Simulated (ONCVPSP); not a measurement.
# Pseudopotential generation for polonium (Po): ONCV, PBE, scalar-relativistic.

Input for ONCVPSP 4.0.1:

```
# ATOM AND REFERENCE CONFIGURATION
# atsym  z   nc   nv     iexc    psfile
  Po 84.00   13    2        4      upf
#
#   n    l    f
    1    0    2.00
    2    0    2.00
    2    1    6.00
    3    0    2.00
    3    1    6.00
    3    2   10.00
    4    0    2.00
    4    1    6.00
    4    2   10.00
    4    3   14.00
    5    0    2.00
    5    1    6.00
    5    2   10.00
    6    0    1.00
    6    1    5.00
#
# PSEUDOPOTENTIAL AND OPTIMIZATION
# lmax
    2
#
#   l,   rc,      ep,       ncon, nbas, qcut
    0    1.40    0.00    5    8    5.80
    1    1.75    0.00    3    7    4.80
    2    1.85    0.09    3    7    6.00
#
# LOCAL POTENTIAL
# lloc, lpopt,  rc(5),   dvloc0
    4    5    1.05   -1.00
#
# VANDERBILT-KLEINMAN-BYLANDER PROJECTORs
# l, nproj, debl
    0    2    1.30
    1    2    2.40
    2    1    1.50
#
# MODEL CORE CHARGE
# icmod, fcfact, rcfact
    0    0.00    0.00
#
# LOG DERIVATIVE ANALYSIS
# epsh1, epsh2, depsh
   -2.00    5.00    0.02
#
# OUTPUT GRID
# rlmax, drl
    6.00    0.01
#
# TEST CONFIGURATIONS
# ncnf
    4
# nvcnf
#   n    l    f
    2
    6    0    2.00
    6    1    4.00
#
    2
    6    0    2.00
    6    1    3.00
#
    2
    6    0    2.00
    6    1    2.00
#
    2
    6    0    2.00
    6    1    3.50
#
```

Command:

```bash
oncvpsp.x < Po.dat > Po.out
```

Resulting log (shortened: citation, most of the input echo, consistency checks and plot data are left out):

```
ONCVPSP  (Optimized Norm-Conservinng Vanderbilt PSeudopotential)
scalar-relativistic version 4.0.1

#   n    l    f        energy (Ha)
    1    0    2.00    -3.4284296E+03
    2    0    2.00    -6.1881047E+02
    2    1    6.00    -5.2767958E+02
    3    0    2.00    -1.5023414E+02
    3    1    6.00    -1.2429947E+02
    3    2   10.00    -9.8703783E+01
    4    0    2.00    -3.4989987E+01
    4    1    6.00    -2.6497341E+01
    4    2   10.00    -1.6929045E+01
    4    3   14.00    -6.4260973E+00
    5    0    2.00    -6.3805529E+00
    5    1    6.00    -3.9646563E+00
    5    2   10.00    -1.2789208E+00
    6    0    1.00    -6.5728793E-01
    6    1    5.00    -2.3019391E-01

Reference configufation results
  iterations    22
  all-electron total energy (Ha)   -2.21922938D+04

Begin loop to  construct optimized pseudo wave functions
and semi-local pseudopoentials for all angular momenta

   Wellstate for l =  0  n =  7
     eigenvalue =   0.6427
     asymptotic potential =   1.1427
     half-point radius =  3.6555

Calculating optimized projector #   1

 for l=   0

    Fraction of norm inside rc  0.147786
    Optimizing pswf for qcut=   5.79 a_B^-1,  ecut=  16.75 Ha

optimize: ERROR ps0norm > uunorm, code will stop
```

The run stopped because the continuity conditions at rc already need more norm inside rc than the all-electron wave has, so norm conservation cannot be met.

The run took about 0.7 s on one core of a shared server CPU.
